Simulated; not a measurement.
Problem. Spin polarisation of the 6p1 shell in the polonium ion Po3+. Start: [Hg] 6p(up 0.5, down 0.5); electrons of 6p are moved from spin down to spin up, other shells keep equal spins. Calculated with a radial shooting solver on a logarithmic mesh with Libxc functionals: non-relativistic Kohn-Sham, TPSS, spin-polarised, spherical densities, point nucleus; meta-GGA in the generalised Kohn-Sham scheme. Estimate the energy gained and the exchange splitting at a moment of 1 Bohr magnetons.

Solution. At moment 1 the spin-polarisation energy is -0.278 eV and the 6p exchange splitting 1.102 eV, that is 1.102 eV per Bohr magneton; E = -I m^2/4 would give I = 1.112 eV.

Of two timed runs behind this, the shorter took 0.26 s of wall time and the longer 0.27 s, on one thread (processor not recorded).
